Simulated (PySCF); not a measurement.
CHCl (SMILES [CH]Cl), singlet, at a GFN2-xTB geometry. Base run: B3LYP/pcseg-1 in PySCF.

PySCF was given this input:
```python
from pyscf import gto, scf, dft

mol = gto.M(
    atom='''
C    -1.025550    0.511417    0.049250
Cl    0.466701   -0.163191   -0.013230
H    -1.780622   -0.294258   -0.070584
''',
    basis='pcseg-1',
    charge=0,
    spin=0,
    verbose=4,
)

mf = dft.RKS(mol)
mf.xc = 'b3lyp'
mf.kernel()
```

The base run was repeated with changes; each row names its change, and settings that it needs were set with it.

```csv
change,ΔE vs base (eV),<S^2>,SCF cycles,dipole (D)
base,0.00,0.000,8,1.86
charge = -1; multiplicity = 2,-0.50,0.753,10,-
charge = 2; multiplicity = 1,29.28,0.000,9,-
reference = unrestricted,0.00,0.000,9,1.86
charge = 0; multiplicity = 5; reference = restricted open-shell,9.42,6.000,10,0.59
charge = -1; multiplicity = 2; reference = restricted open-shell,-0.47,0.750,9,-
charge = 1; multiplicity = 4,(withheld),(withheld),11,-
charge = 0; multiplicity = 5,9.35,6.005,11,0.57
charge = 0; multiplicity = 3,(withheld),(withheld),10,(withheld)
charge = 1; multiplicity = 2,9.45,0.755,12,-
```

Task: What belongs in the gaps?

Result: 
- charge = 1; multiplicity = 4, ΔE vs base (eV): 13.30
- charge = 1; multiplicity = 4, <S^2>: 3.754
- charge = 0; multiplicity = 3, ΔE vs base (eV): 0.26
- charge = 0; multiplicity = 3, <S^2>: 2.005
- charge = 0; multiplicity = 3, dipole (D): 0.87

Open shells are given as the SCF converged; they aren't shown to be the lowest states, and a large step between rows can be another state.

All states are at the same geometry, so the differences are vertical. Another spin state of an ion may lie lower. Anions depend strongly on diffuse functions, and one that lies above the neutral species isn't bound at this level. A row whose <S^2> is well above S(S+1) is a mixture of spin states.
